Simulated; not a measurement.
`[SiH3]C[SiH]1CO1` + `CC(N)S` → `CC(S)N[SiH3]` + `C[SiH]1CO1`  (ligand exchange at the Si–C bond)

Calculated with an electronic-structure code (gas phase, PBE0-D4/def2-TZVP geometries, no zero-point term in ΔE). CCSD(T)/CBS adds triple-zeta CCSD(T) − MP2 to the extrapolated MP2 energy (def2 sets, frozen cores). DFT in def2-TZVPP. One conformer a species, not always the lowest.

| level | ΔE (kJ/mol) |
| --- | --- |
| ωB97M-V | -50.9 |
| SCS-MP2/def2-TZVPP | -54.1 |
| HF/CBS(def2) | -57.4 |
| CCSD/CBS(def2) | -51.4 |

(1) What does CCSD(T)/CBS give? (An estimate is asked.)

Largest T1 diagnostic among the species: 0.013.

Answers

(1) Computed: -51.0 kJ/mol. The listed levels differ from it by 0.1, -3.1, -6.4, -0.4 kJ/mol.

In def2-TZVPP, CCSD(T) changes the Hartree–Fock value by +6.0 kJ/mol (the triples alone add +0.5 kJ/mol) and MP2 changes it by +3.4 kJ/mol.

CCSD(T)/CBS has its own doubt, a few kJ/mol and more with outer-core shells, so smaller differences from it don't rank the levels.

Wall times of runs on species here (10 to 14 atoms): PBE0-D4/def2-TZVPP single point (4 runs), 3.1 to 4.1 s each; CCSD(T)/def2-TZVPP single point (4 runs), 1.7 to 9 min each. They ran on 2 to 4 threads of various AMD EPYC and Arm Neoverse processors. The hosts were shared, and the program was a development build.
